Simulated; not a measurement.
Species: CH4BF2O (charge +1, singlet). It need not be the lowest isomer of its formula. 
Coordinates optimised at B3LYP-D3(BJ)/def2-TZVP:
```xyz
9

B      0.6537    -0.0216    -0.1254
F      1.4348    -0.3890    -1.0836
F      0.9652     0.4762     1.0216
O     -0.7548    -0.1955    -0.3819
C     -1.9071     0.1396     0.5478
H     -1.4422     0.5481     1.4372
H     -2.5128     0.8696     0.0221
H     -2.4202    -0.7966     0.7383
H     -1.0119    -0.5719    -1.2437
```
Charge +1, spin multiplicity 1.

Basis-set convergence of Hartree-Fock and CCSD correlation energies (hartree) with the program. Correlated levels leave the core frozen unless marked. No spin-orbit coupling. No relativistic terms.

```json
[
 {"basis": "cc-pVDZ", "functions": "-", "E(HF)": "-338.51207", "E(corr, CCSD)": "-0.80156"},
 {"basis": "cc-pVTZ", "functions": "206", "E(HF)": "[?]", "E(corr, CCSD)": "[?]"}
]
```

**Question.** Complete the blanks.

**Answer.** 
- cc-pVTZ, E(HF): -338.63749
- cc-pVTZ, E(corr, CCSD): -1.01300
